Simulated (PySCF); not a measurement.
## Calibrating a computed gas-phase basicity (−ΔG)

Computed at ωB97X-D3(BJ)/def2-TZVP // PBE0-D3(BJ)/def2-SVP with PySCF (density fitting, grid level 2). ωB97X-D3(BJ) is ωB97X-V with D3(BJ) in place of VV10. Thermal corrections: PBE0-D3(BJ)/def2-SVP frequencies, unscaled, ideal gas at 298.15 K and 1 bar, quasi-RRHO entropy.

```
                            molecule  computed / kJ/mol  measured / kJ/mol
       carbon dioxide, `O=C=O` (CO2)                518                516
                         `OO` (H2O2)                645                644
                       `S=C=S` (CS2)                669                658
                    water, `O` (H2O)                670                660
         hydrogen sulfide, `S` (H2S)                687                674
  hydrogen selenide, `[SeH2]` (H2Se)                693                676
sulfuric acid, `O=S(=O)(O)O` (H2O4S)                696                  ?
        thiophene, `c1ccsc1` (C4H4S)                800                784
```

Q: Fit a straight line to the complete rows and predict the measured value of sulfuric acid, `O=S(=O)(O)O` (H2O4S).

A: measured = 29.3 + 0.9413·computed (7 points, rms 4 kJ/mol, correlation 0.999). At 696 this gives 684 kJ/mol; the measured value is 667 kJ/mol, so the fit is off by 17. That is 4.7 times the rms, an unusual miss.

Measured values: NIST Chemistry WebBook, evaluated or the median of agreeing entries.

sulfuric acid: the gap is larger than usual, and may come from another state, site, conformer or species, from the functional or basis, or from an outlying measurement.

(sulfuric acid) Structures, frequencies and single points took 4.8 min of wall time on 1 thread of Arm Neoverse V1 (shared host), launched as `OMP_NUM_THREADS=1 python redox_run.py task.json out`.
